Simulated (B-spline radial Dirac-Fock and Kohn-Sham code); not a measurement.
Core-hole lifetimes of Rn⁶⁺

System: Rn⁶⁺, configuration [Xe] 4f14 5d10 6s2.

The run's input, task.json:

```json
{"items": [{
  "Z": 86,
  "q": 6,
  "cfg": [[1, 0, 2], [2, 0, 2], [2, 1, 6], [3, 0, 2], [3, 1, 6], [3, 2, 10], [4, 0, 2], [4, 1, 6], [4, 2, 10], [4, 3, 14], [5, 0, 2], [5, 1, 6], [5, 2, 10], [6, 0, 2]],
  "A": 222,
  "rrms": 5.6915,
  "do": ["binding", "quiet", "decay"],
  "holes": ["K", "L1", "L2", "L3", "M1", "M2", "M3", "M4", "M5", "N1", "N2", "N3", "N4", "N5", "N6", "N7"]
}]}
```

Launch: `python xray_run.py task.json out`

Calculated with a radial finite-basis atomic code, using a relativistic independent-particle model: LDA orbitals of the hole state, radiative multipoles to third order, Auger rates from the Coulomb interaction with a continuum orbital, Dirac-Fock energies.

Partial widths are in eV. Coster-Kronig decay leaves a hole in the same principal shell; its rates are the weakest part of the model, often 1.5 to 2.5 times too large and more for N holes. Holes without an open Auger channel, or with an unreliable SCF state, are not listed.

| hole | radiative | Auger | Coster-Kronig | total | fluorescence yield | lifetime (fs) |
| --- | --- | --- | --- | --- | --- | --- |
| K (1s) | 69.1 | 1.85 | 0 | 70.9 | ? | ? |
| L1 (2s) | 1.73 | 2.14 | 11.2 | 15.1 | 0.115 | 0.0437 |
| L2 (2p1/2) | 3.01 | 3.03 | 0.804 | 6.85 | 0.440 | 0.0961 |
| L3 (2p3/2) | 2.60 | 4.24 | 0 | 6.84 | 0.380 | 0.0963 |
| M1 (3s) | 0.0735 | 1.45 | 17.0 | 18.5 | 0.00397 | 0.0355 |
| M2 (3p1/2) | 0.0833 | 1.54 | 12.0 | 13.6 | 0.00613 | 0.0485 |
| M3 (3p3/2) | 0.0910 | 2.05 | 7.48 | 9.62 | 0.00946 | 0.0684 |
| M4 (3d3/2) | 0.114 | 2.80 | 0.00358 | 2.92 | 0.0389 | 0.225 |
| M5 (3d5/2) | 0.106 | 2.97 | 0 | 3.08 | 0.0345 | 0.214 |
| N1 (4s) | 0.00338 | 0.312 | 8.62 | 8.94 | 0.000378 | 0.0737 |
| N2 (4p1/2) | 0.00496 | 0.314 | 12.6 | 12.9 | 0.000384 | 0.0510 |
| N3 (4p3/2) | 0.00347 | 0.348 | 6.21 | 6.56 | 0.000529 | 0.100 |
| N4 (4d3/2) | 0.00272 | 0.486 | 4.73 | 5.22 | 0.000522 | 0.126 |
| N5 (4d5/2) | 0.00222 | 0.543 | 4.34 | 4.89 | 0.000453 | 0.135 |
| N6 (4f5/2) | 5.15e-05 | 0.0717 | 0 | 0.0718 | 0.000718 | 9.17 |
| N7 (4f7/2) | 4.74e-05 | 0.0661 | 0 | 0.0661 | 0.000717 | 9.96 |

Problem. What are the fluorescence yield and the lifetime of the K (1s) hole?

Solution. The yield is the radiative width over the total, 0.974, and the lifetime is ħ/Γ = 0.00928 fs.
